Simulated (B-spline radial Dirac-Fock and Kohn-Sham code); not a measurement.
Rf: non-radiative channels of the M2 vacancy

System: neutral rutherfordium, [Rn] 5f14 6d2 7s2 (predicted ground configuration).

The computed values come from an atomic code on a B-spline grid: a relativistic independent-particle model: LDA orbitals of the hole state, radiative multipoles to third order, Auger rates from the Coulomb interaction with a continuum orbital, Dirac-Fock energies. Kinetic energies are configuration averages from the vacuum level; the two-hole energies are estimated from single-hole states.

```
transition  kinetic energy (eV)  width (meV)  share (%)
   M2-M4N1                73.30          821        4.8
   M2-M4N2                289.7          869        5.1
   M2-M3N4                403.9          217        1.3
   M2-M3N5                488.1          340        2.0
   M2-M5N2                601.8          978        5.8
   M2-M4N3                770.1          362        2.1
   M2-M3N6                929.6          448        2.6
   M2-M3N7                954.3          333        2.0
   M2-M4N4               1107.1          274        1.6
   M2-M4N5               1188.6          609        3.6
   M2-M4N6               1634.4         2640       15.5
   M2-M4N7               1655.4         4200       24.7
   M2-M4O1               1825.4          221        1.3
   M2-M4O2               1919.0          189        1.1
   M2-M5N6               1944.2          177        1.0
   M2-M4O5               2203.6          135        0.8
   M2-M5O2               2231.5          156        0.9
   M2-M4O6               2363.3          274        1.6
   M2-M4O7               2366.1          449        2.6
   M2-N2N3               4055.9          167        1.0
   M2-N2N4               4397.6          173        1.0
   M2-N2N5               4473.6          262        1.5
   M2-N2N7               4939.1          171        1.0
   M2-N6N7               6277.3          177        1.0
```

Coster-Kronig rates are the weakest part of this model and often come out 1.5 to 2.5 times too large. The listed channels hold 86 % of the non-radiative rate. Summed by principal shells, of 17.0 eV in all: MMN 75.1 %, MMO 11.9 %, MNN 8.5 %, MNO 3.0 %, MMP 0.9 %, MNP 0.3 %.
